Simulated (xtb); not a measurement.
xtb input (GFN2-xTB):

```bash
xtb mol.xyz --gfn 2 --sp --chrg 1 --uhf 2
```
mol.xyz:
```
2

Cd    -0.00000000    -0.00000000    -0.59277623
Cl     0.00000000     0.00000000     1.67372111
```

Output:

```
-----------------------------------------------------------
     |                   =====================                   |
     |                           x T B                           |
     |                   =====================                   |
     |                         S. Grimme                         |
     |          Mulliken Center for Theoretical Chemistry        |
     |                    University of Bonn                     |
      -----------------------------------------------------------

   xtb is free software: you can redistribute it and/or modify it under
   the terms of the GNU Lesser General Public License as published by
   the Free Software Foundation, either version 3 of the License, or
   (at your option) any later version.

   xtb is distributed in the hope that it will be useful,
   but WITHOUT ANY WARRANTY; without even the implied warranty of
   MERCHANTABILITY or FITNESS FOR A PARTICULAR PURPOSE.  See the
   GNU Lesser General Public License for more details.

   Cite this work as:
   * C. Bannwarth, E. Caldeweyher, S. Ehlert, A. Hansen, P. Pracht,
     J. Seibert, S. Spicher, S. Grimme, WIREs Comput. Mol. Sci., 2020, 11,
     e01493. DOI: 10.1002/wcms.1493

   for GFN2-xTB:
   * C. Bannwarth, S. Ehlert and S. Grimme., J. Chem. Theory Comput., 2019,
     15, 1652-1671. DOI: 10.1021/acs.jctc.8b01176
   for GFN1-xTB:
   * S. Grimme, C. Bannwarth, P. Shushkov, J. Chem. Theory Comput., 2017,
     13, 1989-2009. DOI: 10.1021/acs.jctc.7b00118
   for GFN0-xTB:
   * P. Pracht, E. Caldeweyher, S. Ehlert, S. Grimme, ChemRxiv, 2019, preprint.
     DOI: 10.26434/chemrxiv.8326202.v1
   for GFN-FF:
   * S. Spicher and S. Grimme, Angew. Chem. Int. Ed., 2020, 59, 15665-15673.
     DOI: 10.1002/anie.202004239

   for ALPB and GBSA implicit solvation:
   * S. Ehlert, M. Stahn, S. Spicher, S. Grimme, J. Chem. Theory Comput.,
     2021, 17, 4250-4261. DOI: 10.1021/acs.jctc.1c00471

   for ddCOSMO and CPCM-X implicit solvation:
   * M. Stahn, S. Ehlert, S. Grimme, J. Phys. Chem. A,
     2023, XX, XXXX-XXXX. DOI: 10.1021/acs.jpca.3c04382

   for DFT-D4:
   * E. Caldeweyher, C. Bannwarth and S. Grimme, J. Chem. Phys., 2017,
     147, 034112. DOI: 10.1063/1.4993215
   * E. Caldeweyher, S. Ehlert, A. Hansen, H. Neugebauer, S. Spicher,
     C. Bannwarth and S. Grimme, J. Chem. Phys., 2019, 150, 154122.
     DOI: 10.1063/1.5090222
   * E. Caldeweyher, J.-M. Mewes, S. Ehlert and S. Grimme, Phys. Chem. Chem. Phys.
     2020, 22, 8499-8512. DOI: 10.1039/D0CP00502A

   for sTDA-xTB:
   * S. Grimme and C. Bannwarth, J. Chem. Phys., 2016, 145, 054103.
     DOI: 10.1063/1.4959605

   in the mass-spec context:
   * V. Asgeirsson, C. Bauer and S. Grimme, Chem. Sci., 2017, 8, 4879.
     DOI: 10.1039/c7sc00601b
   * J. Koopman and S. Grimme, ACS Omega 2019, 4, 12, 15120-15133.
     DOI: 10.1021/acsomega.9b02011

   for metadynamics refer to:
   * S. Grimme, J. Chem. Theory Comput., 2019, 155, 2847-2862
     DOI: 10.1021/acs.jctc.9b00143

   for SPH calculations refer to:
   * S. Spicher and S. Grimme, J. Chem. Theory Comput., 2021, 17, 1701-1714
     DOI: 10.1021/acs.jctc.0c01306

   for ONIOM refer to:
   * C. Plett, A. Katbashev, S. Ehlert, S. Grimme, M. Bursch,
     Phys. Chem. Chem. Phys., 2023, 25, 17860-17868. DOI: 10.1039/D3CP02178E

   for DIPRO refer to:
   * J. Kohn, N. Gildemeister, S. Grimme, D. Fazzi, A. Hansen,
     J. Chem. Phys., 2023, just accepted.

   for PTB refer to:
   * S. Grimme, M. Mueller, A. Hansen, J. Chem. Phys., 2023, 158, 124111.
     DOI: 10.1063/5.0137838

   with help from (in alphabetical order)
   P. Atkinson, C. Bannwarth, F. Bohle, G. Brandenburg, E. Caldeweyher
   M. Checinski, S. Dohm, S. Ehlert, S. Ehrlich, I. Gerasimov, C. Hölzer
   A. Katbashev, J. Kohn, J. Koopman, C. Lavigne, S. Lehtola, F. März, M. Müller,
   F. Musil, H. Neugebauer, J. Pisarek, C. Plett, P. Pracht, F. Pultar,
   J. Seibert, P. Shushkov, S. Spicher, M. Stahn, M. Steiner, T. Strunk,
   J. Stückrath, T. Rose, and J. Unsleber

   ID    Z sym.   atoms
    1   48 Cd     1
    2   17 Cl     2

           -------------------------------------------------
          |                Calculation Setup                |
           -------------------------------------------------

           -------------------------------------------------
          |                 G F N 2 - x T B                 |
           -------------------------------------------------

        Reference                      10.1021/acs.jctc.8b01176
      * Hamiltonian:
        H0-scaling (s, p, d)           1.850000    2.230000    2.230000
        zeta-weighting                 0.500000
      * Dispersion:
        s8                             2.700000
        a1                             0.520000
        a2                             5.000000
        s9                             5.000000
      * Repulsion:
        kExp                           1.500000    1.000000
        rExp                           1.000000
      * Coulomb:
        alpha                          2.000000
        third order                    shell-resolved
        anisotropic                    true
        a3                             3.000000
        a5                             4.000000
        cn-shift                       1.200000
        cn-exp                         4.000000
        max-rad                        5.000000

          ...................................................
          :                      SETUP                      :
          :.................................................:
          :  # basis functions                  14          :
          :  # atomic orbitals                  13          :
          :  # shells                            5          :
          :  # electrons                         8          :
          :  max. iterations                   250          :
          :  Hamiltonian                  GFN2-xTB          :
          :  restarted?                      false          :
          :  GBSA solvation                  false          :
          :  PC potential                    false          :
          :  electronic temp.          300.0000000     K    :
          :  accuracy                    1.0000000          :
          :  -> integral cutoff          0.2500000E+02      :
          :  -> integral neglect         0.1000000E-07      :
          :  -> SCF convergence          0.1000000E-05 Eh   :
          :  -> wf. convergence          0.1000000E-03 e    :
          :  Broyden damping             0.4000000          :
          :  net charge                          1          :
          :  unpaired electrons                  2          :
          ...................................................

 iter      E             dE          RMSdq      gap      omega  full diag
   1     -4.3475007 -0.434750E+01  0.277E+01    6.37       0.0  T
   2     -4.5481112 -0.200610E+00  0.985E+00    7.31       1.0  T
   3     -4.5616065 -0.134953E-01  0.669E+00    7.81       1.0  T
   4     -4.5596251  0.198139E-02  0.132E+00    8.01       1.0  T
   5     -4.5617846 -0.215952E-02  0.360E-01    7.91       1.0  T
   6     -4.5619084 -0.123794E-03  0.892E-02    7.92       1.0  T
   7     -4.5619118 -0.343447E-05  0.151E-02    7.92       4.7  T
   8     -4.5619120 -0.174741E-06  0.106E-02    7.92       6.7  T
   9     -4.5619120  0.418304E-07  0.106E-02    7.92       6.7  T
  10     -4.5619121 -0.130446E-06  0.184E-03    7.92      38.5  T
  11     -4.5619121 -0.415626E-08  0.155E-05    7.92    4565.4  T
  12     -4.5619121 -0.181188E-12  0.399E-07    7.92  100000.0  T

   *** convergence criteria satisfied after 12 iterations ***

         #    Occupation            Energy/Eh            Energy/eV
      -------------------------------------------------------------
         1        2.0000           -1.3237612             -36.0214
         2        2.0000           -0.7692497             -20.9324
         3        1.5000           -0.7438703             -20.2417
         4        1.5000           -0.7438703             -20.2417
         5        1.0000           -0.6114057             -16.6372 (HOMO)
         6                         -0.3203385              -8.7169 (LUMO)
         7                         -0.3203385              -8.7169
         8                         -0.2799669              -7.6183
         9                         -0.2799669              -7.6183
        10                         -0.2798689              -7.6156
       ...                                ...                  ...
        13                          0.0573274               1.5600
      -------------------------------------------------------------
                  HL-Gap            0.2910672 Eh            7.9203 eV
             Fermi-level           -0.6048712 Eh          -16.4594 eV

 transition dipole moment (au) for excitation:           4           5
     X       Y       Z
  -0.1831   0.0001  -0.0000  total (au/Debye):    0.183   0.466
 dE (eV)             :    3.605
 oscillator strength :  0.41891E-02

 SCC (total)                   0 d,  0 h,  0 min,  0.004 sec
 SCC setup                      ...        0 min,  0.000 sec (  3.855%)
 Dispersion                     ...        0 min,  0.000 sec (  1.175%)
 classical contributions        ...        0 min,  0.000 sec (  0.639%)
 integral evaluation            ...        0 min,  0.001 sec ( 13.402%)
 iterations                     ...        0 min,  0.002 sec ( 50.957%)
 molecular gradient             ...        0 min,  0.000 sec ( 10.722%)
 printout                       ...        0 min,  0.001 sec ( 18.856%)

         :::::::::::::::::::::::::::::::::::::::::::::::::::::
         ::                     SUMMARY                     ::
         :::::::::::::::::::::::::::::::::::::::::::::::::::::
         :: total energy              -4.559680862726 Eh    ::
         :: gradient norm              0.065461064836 Eh/a0 ::
         :: HOMO-LUMO gap              7.920341083449 eV    ::
         ::.................................................::
         :: SCC energy                -4.561912087922 Eh    ::
         :: -> isotropic ES            0.168954543006 Eh    ::
         :: -> anisotropic ES         -0.002936611295 Eh    ::
         :: -> anisotropic XC          0.001143402291 Eh    ::
         :: -> dispersion             -0.000941816227 Eh    ::
         :: repulsion energy           0.002231225196 Eh    ::
         :: add. restraining           0.000000000000 Eh    ::
         :: total charge               1.000000000003 e     ::
         :::::::::::::::::::::::::::::::::::::::::::::::::::::

           -------------------------------------------------
          |                Property Printout                |
           -------------------------------------------------

    * Orbital Energies and Occupations

         #    Occupation            Energy/Eh            Energy/eV
      -------------------------------------------------------------
         1        2.0000           -1.3237612             -36.0214
         2        2.0000           -0.7692497             -20.9324
         3        1.5000           -0.7438703             -20.2417
         4        1.5000           -0.7438703             -20.2417
         5        1.0000           -0.6114057             -16.6372 (HOMO)
         6                         -0.3203385              -8.7169 (LUMO)
         7                         -0.3203385              -8.7169
         8                         -0.2799669              -7.6183
         9                         -0.2799669              -7.6183
        10                         -0.2798689              -7.6156
        11                         -0.2798689              -7.6156
        12                         -0.2782160              -7.5706
        13                          0.0573274               1.5600
Note: The following floating-point exceptions are signalling: IEEE_UNDERFLOW_FLAG IEEE_DENORMAL
normal termination of xtb
      -------------------------------------------------------------
                  HL-Gap            0.2910672 Eh            7.9203 eV
             Fermi-level           -0.6048712 Eh          -16.4594 eV

     #   Z          covCN         q      C6AA      α(0)
     1  48 Cd       0.775     0.537   414.214    47.347
     2  17 Cl       0.775     0.463    86.238    14.205

 Mol. C6AA /au·bohr⁶  :        857.301398
 Mol. C8AA /au·bohr⁸  :      64618.231607
 Mol. α(0) /au        :         61.552695

Wiberg/Mayer (AO) data.
largest (>0.10) Wiberg bond orders for each atom

 ---------------------------------------------------------------------------
     #   Z sym  total        # sym  WBO       # sym  WBO       # sym  WBO
 ---------------------------------------------------------------------------
     1  48 Cd   0.751 --     2 Cl   0.751
     2  17 Cl   0.751 --     1 Cd   0.751
 ---------------------------------------------------------------------------

Topologies differ in total number of bonds
Writing topology from bond orders to xtbtopo.mol

molecular dipole:
                 x           y           z       tot (Debye)
 q only:        0.000       0.000       0.865
   full:        0.000       0.000       0.933       2.371
molecular quadrupole (traceless):
                xx          xy          yy          xz          yz          zz
 q only:       -2.654       0.000      -2.654       0.000       0.000       5.309
  q+dip:       -2.512       0.000      -2.512       0.000      -0.000       5.025
   full:       -1.204      -0.000      -1.204       0.000      -0.000       2.409

           -------------------------------------------------
          | TOTAL ENERGY               -4.559680862726 Eh   |
          | GRADIENT NORM               0.065461064836 Eh/α |
          | HOMO-LUMO GAP               7.920341083449 eV   |
           -------------------------------------------------

------------------------------------------------------------------------
------------------------------------------------------------------------
 total:
 SCF:
```
